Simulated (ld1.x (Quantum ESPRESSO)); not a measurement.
# Building the RRKJ potential for Os (Z = 76) (LDA (PZ), scalar-relativistic).

```json
{"Element": "osmium", "Generator": "ld1.x (Quantum ESPRESSO) 7.5", "Type": "norm-conserving RRKJ (Kleinman–Bylander form)", "Functional": "LDA (PZ)", "Relativity": "scalar-relativistic", "Frozen core": "[Kr] 4d10 4f14", "Valence charge": "16", "Reference configuration": "5s2 5p6 5d6 6s1 6p1", "Partial waves": "5s (bound): rc 1.75 bohr; 5p (bound): rc 1.95 bohr; 5d (bound): rc 1.80 bohr", "Local potential": "the d channel", "Core correction": "none", "rho0": "0.001"}
```

Occupied shells without a wave of their own: 6p, 6s. They enter only through the test configuration that unscreens the potential.

**Question.** Does this generation succeed?

**Answer.** No. ld1.x (Quantum ESPRESSO) 7.5 stopped with "run_pseudo: Errors in PS-KS equation": the pseudo-atom solver did not find the valence states with the expected number of nodes, which is the usual sign of a ghost state. Before that it printed "Warning: n=2, l=0 expected 1 nodes, found 2".

Time and hardware: the calculation behind this lasted 1 s of wall time on one thread (processor not recorded).
